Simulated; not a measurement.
Results of a calculation; reference values are marked as such.
Species: At2+. Configuration: [Hg] 6p3. Level of theory: scalar-relativistic Kohn-Sham, PBE, spin-unpolarised, spherical densities, point nucleus (a radial shooting solver on a logarithmic mesh with Libxc functionals).

Unscreened Slater integrals over Kohn-Sham orbitals (cm^-1).

| integral | value |
|---|---|
| F0(6p,6p) | 83940 |
| F2(6p,6p) | 45951 |
| F0(6p,6s) | 92185 |
| G1(6p,6s) | 57384 |
| F0(6p,5d) | 102800 |
| F2(6p,5d) | 33253 |
| G1(6p,5d) | 11622 |
| G3(6p,5d) | 10342 |
| F0(6p,5p) | 105430 |
| F2(6p,5p) | 26545 |
| G0(6p,5p) | 4519.3 |
| G2(6p,5p) | 6169.1 |
| F0(6s,6s) | 104800 |
| F0(6s,5d) | 123700 |
| G2(6s,5d) | 24149 |
| F0(6s,5p) | 128240 |
| G1(6s,5p) | 10409 |
| F0(5d,5d) | 176980 |
| F2(5d,5d) | 93325 |
| F4(5d,5d) | 62841 |
| F0(5d,5p) | 194730 |
| F2(5d,5p) | 100040 |
| G1(5d,5p) | 123110 |
| G3(5d,5p) | 77072 |
| F0(5p,5p) | 220370 |
| F2(5p,5p) | 119060 |

Derived for the open shells (J is the average intra-shell exchange parameter used in DFT+U). 6p: J = F2/5 = 9190 cm^-1.

Cost: the calculation behind this took 0.22 s of wall time on one thread (processor not recorded).
